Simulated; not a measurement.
Someone meant to run MP2/STO-3G on C6H6, charge +1, doublet (typed; the unrestricted solution is spin-contaminated), at a GFN2-xTB geometry (a state made from the parent by changing its charge; the spin is typed, not shown lowest).

The input:
Input:
```yaml
crystal:
  periodic: [false, false, false]
  atoms:
    - {symbol: C, position_ang: [-0.76596115, 1.13457554, 0.04321457]}
    - {symbol: C, position_ang: [-1.36282008, -0.12550981, -0.05286156]}
    - {symbol: C, position_ang: [-0.61165995, -1.29037458, 0.00180888]}
    - {symbol: C, position_ang: [0.76596115, -1.13457554, -0.04321457]}
    - {symbol: C, position_ang: [1.36282008, 0.12550981, 0.05286156]}
    - {symbol: C, position_ang: [0.61165995, 1.29037458, -0.00180888]}
    - {symbol: H, position_ang: [-1.38048513, 2.00817218, 0.23976822]}
    - {symbol: H, position_ang: [-2.42662031, -0.20356231, -0.25702087]}
    - {symbol: H, position_ang: [-1.07254586, -2.26329428, -0.06190391]}
    - {symbol: H, position_ang: [1.38048513, -2.00817218, -0.23976822]}
    - {symbol: H, position_ang: [2.42662031, 0.20356231, 0.25702087]}
    - {symbol: H, position_ang: [1.07254586, 2.26329428, 0.06190391]}
basis:
  gaussian:
  orbitals: STO-3G
total_charge: 1
magnetization: {spin_polarized: true, initial_magnetization: 1}
correlation: {method: mp2}
```

Output, abridged:

```
Error: YAML parse error: error: line 17 column 11: `gaussian:` is empty; name the basis at `orbitals`, or remove the key
  --> <input>:17:11
   |
15 |     - {symbol: H, position_ang: [1.07254586, 2.26329428, 0.06190391]}
16 | basis:
17 |   gaussian:
   |           ^ `gaussian:` is empty; name the basis at `orbitals`, or remove the key
18 |   orbitals: STO-3G
19 | total_charge: 1
   |
```

Q: Find the mistake and give the fix.

A: The block under gaussian lost its indent. The program stops before any SCF cycle: `Error: YAML parse error: error: line 17 column 11: 'gaussian:' is empty; name the basis at 'orbitals', or remove the key`. Mend: indent orbitals under gaussian.
```diff
   gaussian:
-  orbitals: STO-3G
+    orbitals: STO-3G
 total_charge: 1
```
The mended run converges to -227.95909 Eh.
